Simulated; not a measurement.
## Which isomer of C2H6F2Si gives these data?

These gas-phase data were calculated for one isomer of C2H6F2Si at B3LYP/6-31G* (harmonic, unscaled wavenumbers; equilibrium rotational constants with average atomic masses):

```
rotational constants            : 5.137, 2.891, 2.414 GHz
all wavenumbers above 1500 cm⁻¹ : 3126, 3119, 3068, 3054, 3032, 2296, 1537, 1535
```

Candidates:

(1) `FCC[SiH2]F`, a singlet
(2) `C[Si](C)(F)F`, a singlet
(3) `CC[SiH](F)F`, a singlet

Which structure fits?

Candidate (3). The band at 2296 cm⁻¹ lies where the Si–H stretch is expected; (2) has no mode between 2000 and 2380 cm⁻¹. 1 mode lies between 2000 and 2380 cm⁻¹, one for each Si–H bond, while (1) has 2.

The same quantities for all candidates:

```tsv
	rotational constants (GHz)	wavenumbers above 1500 cm⁻¹	E above the lowest, B3LYP/6-31G* (kcal/mol)
(1)	6.201, 2.422, 2.158	3106, 3085, 3055, 3040, 2287, 2255, 1551	69.0
(2)	3.684, 3.41, 3.303	3132, 3132, 3127, 3124, 3054, 3052, 1502	0.0
(3)	5.137, 2.891, 2.414	3126, 3119, 3068, 3054, 3032, 2296, 1537, 1535	15.5
```

Harmonic stretches to hydrogen usually lie a few per cent above observed fundamentals. Each candidate is one conformer. Programs: an electronic-structure code.

Time and hardware: 6 timed runs behind this (inputs of 11 atoms) took 25 s to 3.6 min of wall time each (median 2.1 min), on one thread of Arm Neoverse V1. Launch command: `dft run input.yaml --threads 1 --pin off --max-ram 2610MiB --events-out events.jsonl --progress --plain --runs-dir runs`. The hosts were shared, so the times are rough. The program was a development build.
